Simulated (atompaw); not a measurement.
**Scattering properties, PAW (atompaw) potential for osmium (Os)**

atompaw 4.2.0.5 input, output lines left out:

```
Os 76
GGA-PBE loggrid 2001 logderivrange -3 5 201
6 6 5 4 0 0
6 0 1.75
6 1 0.25
5 2 6
0 0 0
c
c
c
c
c
v
c
c
c
c
v
c
c
v
c
2
3.00 2.65 2.20 1.85
y
4.55
n
y
1.05
n
y
1.9
n
bloechl sinc
bessel
```

The phase is arctan(r·u′/u) with u = r·R(r), unwrapped; energies in Ry, scanned from -3 to 5 Ry. A pole is an energy at which the radial function vanishes at the test radius. The pseudo phase is shifted by a multiple of π to meet the all-electron one at the reference energy, and phase errors are pseudo minus all-electron; the curves can meet again beyond the range given. Levels narrower than the energy grid can be missing from the lists of poles. Where the grid stepped over a known ghost or core level, its pole and its step of π were put in at the level’s energy.

For each channel, where are the poles, and over which energies does the pseudopotential scatter like the atom?

```
channel  radius (bohr)  reference energy (Ry)  poles, all-electron  poles, pseudo  unbroken range about the reference energy with phases within 0.05 rad  phase error 1 Ry above the reference energy (rad)
      s           3.01                  -0.38                 1.20           1.18                                                              below 4.7                                             -0.002
      p           3.01                  -0.12                 2.17    -0.30, 2.20                                                            -0.3 to 4.0                                             +0.000
      d           3.01                  -0.61          -0.40, 4.21    -0.40, 4.27                                                        the whole range                                             +0.001
```

Note: ghost state, extra bound levels that the all-electron valence spectrum of the same l lacks: p at -4.2 eV. A true bound ghost makes a file unfit for plane-wave use.

Phases in the p channel:

| E (Ry) | all-electron | pseudo |
| --- | --- | --- |
| -3.00 | 1.376 | 4.503 |
| -2.52 | 1.348 | 4.481 |
| -2.04 | 1.315 | 4.450 |
| -1.56 | 1.268 | 4.404 |
| -1.08 | 1.190 | 4.327 |
| -0.60 | 1.032 | 4.168 |
| -0.12 | 0.568 | 0.568 |
| 0.36 | -0.650 | -0.647 |
| 0.84 | -1.239 | -1.238 |
| 1.32 | -1.429 | -1.429 |
| 1.80 | -1.523 | -1.521 |
| 2.28 | -1.583 | -1.580 |
| 2.76 | -1.633 | -1.625 |
| 3.24 | -1.681 | -1.665 |
| 3.72 | -1.740 | -1.706 |
| 4.20 | -1.828 | -1.755 |
| 4.68 | -2.005 | -1.821 |

Run time: the atompaw run behind this took 1.5 s of wall time on one thread (processor not recorded).
